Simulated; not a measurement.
Consider the hydrogenolysis of the Si–F bond: `CC(F)[SiH2]F` + H₂ → `CC(F)[SiH3]` + H–F.

Computed with an electronic-structure code on PBE0-D4/def2-TZVP structures; ΔE is electronic, products minus reactants. CBS: MP2 limit from def2 TZ/QZ plus the TZ coupled-cluster correction, frozen cores. This one scheme is used for every species. Functionals use def2-TZVPP. B3LYP here is the variant with VWN-RPA as its local correlation; programs differ in this. Each species was taken in one conformer, which may not be the lowest.

Problem. Is it downhill or uphill in electronic energy at CCSD(T)/CBS, and by how much? (Estimate.)

Solution. The calculation gave: Uphill: ΔE = +110.1 kJ/mol.

Problem. What do these levels give: PBE-D4, r2SCAN-D4, B3LYP, CCSD(T)/def2-TZVPP, SCS-MP2/def2-QZVPP, CCSD/CBS(def2)? (Estimate.)

Solution. The calculation gave: PBE-D4 104.5, r2SCAN-D4 117.5, B3LYP 112.2, CCSD(T)/def2-TZVPP 108.4, SCS-MP2/def2-QZVPP 115.4, CCSD/CBS(def2) 109.4 kJ/mol.

Largest T1 diagnostic among the species: 0.011.

Wall times of runs on species here: CCSD(T)/def2-TZVPP single point (4 runs), 0.1 s to 7.9 min each. They ran on 2 to 4 threads of Arm Neoverse V1 or Arm Neoverse V2 (where recorded). Some shared hosts; development build.
